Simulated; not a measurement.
Species: Es VI. Configuration: [Rn] 5f8. Calculated with a radial shooting solver on a logarithmic mesh with Libxc functionals: scalar-relativistic Kohn-Sham, BLYP, spin-polarised, spherical densities, point nucleus; open shells are filled with parallel spins first (spin-orbit coupling, left out, can overturn this in heavy ions).

Radial electron density D(r) = 4 pi r^2 rho(r):

```
   r/bohr * D(r) (the largest magnitude, 199, reaches the edge; | marks zero)
 0.002161 |                    *
 0.002495 |                       *
 0.002905 |                          *
 0.003355 |                             *
 0.003874 |                                *
 0.004475 |                                   *
 0.005168 |                                     *
 0.005968 |                                       *
 0.006892 |                                        *
  0.00796 |                                        *
 0.009267 |                                       *
   0.0107 |                                     *
  0.01236 |                                   *
  0.01427 |                                  *
  0.01648 |                                  *
  0.01904 |                                    *
  0.02199 |                                        *
  0.02539 |                                            *
  0.02956 |                                                  *
  0.03414 |                                                     *
  0.03943 |                                                      *
  0.04553 |                                                    *
  0.05258 |                                               *
  0.06073 |                                            *
  0.07013 |                                           *
    0.081 |                                              *
  0.09429 |                                                   *
   0.1089 |                                                     *
   0.1258 |                                                 *
   0.1452 |                                          *
   0.1677 |                                   *
   0.1937 |                                 *
   0.2237 |                                     *
   0.2584 |                                       *
   0.3008 |                                    *
   0.3474 |                           *
   0.4012 |                   *
   0.4633 |              *
   0.5351 |             *
    0.618 |             *
   0.7137 |           *
   0.8242 |         *
   0.9595 |      *
    1.108 |    *
     1.28 |   *
    1.478 |  *
    1.707 | *
    1.971 |*
    2.277 *
    2.629 *
    3.061 *
    3.535 *
    4.082 *
    4.715 *
```

D(r) has 4 maxima, at r = 0.00729, 0.0379, 0.107, 0.260 bohr, and minima at 0.0153, 0.0668, 0.186 bohr, inside which lie 1.82, 10.70, 30.13 electrons.

Time and hardware: the calculation behind this took 0.4 s of wall time on one thread (processor not recorded).
